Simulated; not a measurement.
Basis sets compared for CrCl2. Charge 0, multiplicity 5. Geometry PBE-D4/def2-TZVP. The program on 2 threads of Intel Xeon 6975P-C on a shared host; times are rough, and most runs start from earlier orbitals.

```xyz
3

Cr    0.000    0.000    0.000
Cl    1.084   -1.691   -0.830
Cl   -1.084    1.691    0.831
```

At PBE-D4/def2-SVP, PBE-D4/def2-TZVP, PBE-D4/def2-TZVPD the gap within one spin of the charge 0 quintet nearly closes, so an electron or hole may be smeared out by delocalisation error.

Binding counts from free atoms (Cr septet, Cl doublet) in the same basis, without a counterpoise term.

```
                            level  functions  energy (Eh)  HOMO (eV)  LUMO (eV)  binding per atom (eV)  wall time
                  PBE-D4/def2-SVP         67   -1963.9285      -5.58      -5.56                   2.62      3.8 s
                 PBE-D4/def2-TZVP        119   -1964.4019      -5.79      -5.74                   2.60        6 s
r2SCAN-D4/def2-TZVP (with forces)        119   -1964.9263      -6.29      -5.72                   2.53       15 s
                 PBE0-D4/def2-SVP         67   -1964.0266      -7.67      -4.51                   2.45      7.5 s
  PBE0-D4/def2-TZVP (with forces)        119   -1964.4936      -7.83      -4.48                   2.48       26 s
```

Task: Estimate the rows for PBE-D4/def2-TZVPD, r2SCAN-D4/def2-TZVPD, PBE0-D4/def2-TZVPD.

Result: 
```
               level  functions  energy (Eh)  HOMO (eV)  LUMO (eV)  binding per atom (eV)  wall time
   PBE-D4/def2-TZVPD        140   -1964.4039      -5.85      -5.80                   2.60        7 s
r2SCAN-D4/def2-TZVPD        140   -1964.9276      -6.32      -5.75                   2.53        9 s
  PBE0-D4/def2-TZVPD        140   -1964.4952      -7.87      -4.51                   2.48       14 s
```
